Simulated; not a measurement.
Ra IV, configuration [Hg] 6p4 7s1 (not the ground configuration).

Calculated with a radial shooting solver on a logarithmic mesh with Libxc functionals: scalar-relativistic Kohn-Sham, PBE, spin-polarised, spherical densities, finite nucleus; open shells are filled with parallel spins first (spin-orbit coupling, left out, can overturn this in heavy ions); Fermi nuclear charge, rms radius 5.7211 fm.

Energy parts (eV):
total: -679208.41
kinetic: 784377.02
electron-nucleus: -1705075.52
Hartree: 253332.65
exchange-correlation: -11842.56

Orbitals (lengths in bohr, moments of r in powers of bohr):
orbital,occ.,eigenvalue (eV),<r^4>
1s up,1,-104149.8,2.475e-07
1s down,1,-104149.7,2.475e-07
2s up,1,-19166.77,0.00003462
2s down,1,-19166.73,0.00003462
2p up,3,-16163.41,0.00003024
2p down,3,-16163.36,0.00003024
3s up,1,-4776.764,0.001227
3s down,1,-4776.714,0.001227
3p up,3,-3932.513,0.001420
3p down,3,-3932.457,0.001420
3d up,5,-3147.282,0.001092
3d down,5,-3147.230,0.001092
4s up,1,-1193.982,0.02551
4s down,1,-1193.899,0.02551
4p up,3,-917.5820,0.03484
4p down,3,-917.4946,0.03483
4d up,5,-621.6635,0.04479
4d down,5,-621.5660,0.04477
4f up,7,-301.8412,0.05753
4f down,7,-301.7364,0.05749
5s up,1,-271.2913,0.5047
5s down,1,-271.0716,0.5041
5p up,3,-188.6975,0.8416
5p down,3,-188.4741,0.8371
5d up,5,-98.1482,1.935
5d down,5,-97.7501,1.892
6s up,1,-62.6953,12.48
6s down,1,-61.0273,12.26
6p up,3,-42.9688,26.47
6p down,1,-41.0285,26.60
6d up,0,-23.0434,102.6
7s up,1,-21.9788,244.4
6d down,0,-21.2424,106.8
7s down,0,-20.5101,243.5
7p up,0,-16.5828,511.8

The highest occupied level is 7s up at -21.979 eV. The configuration is held as typed, so some empty levels lie below it. The electron density at the nucleus is 4.848e+06 e/bohr^3 (large components only).

Cost: the run behind this needed 0.27 s on one thread (processor not recorded).
